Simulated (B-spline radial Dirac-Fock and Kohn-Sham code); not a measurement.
Model: Dirac-Fock (average of configuration) total-energy differences with a finite nucleus, the Breit interaction including its frequency dependence, and self-energy and vacuum-polarisation corrections. Program: a radial finite-basis atomic code. Correlation energy is missing from these numbers.

Question: Identify the element and charge state from the binding energies below (tabulated ground configuration; the least bound level is included).

```
level  binding energy (eV)
   1s             116120.9
   2s              26709.8
2p1/2              25989.4
   3s              10575.6
   3p               9682.9
```

Answer: Th⁷³⁺: Z = 90 with 17 electrons, [Ne] 3s2 3p5. The hydrogen-like estimate √(E/Ry) = 92.4 for the K level lies 2.4 above Z (screening lowers it, relativity raises it); the outermost level, at 9682.9 eV, fixes the charge.

Values without a named source are computed, but for edge energies of neutral atoms, which are taken from tables.
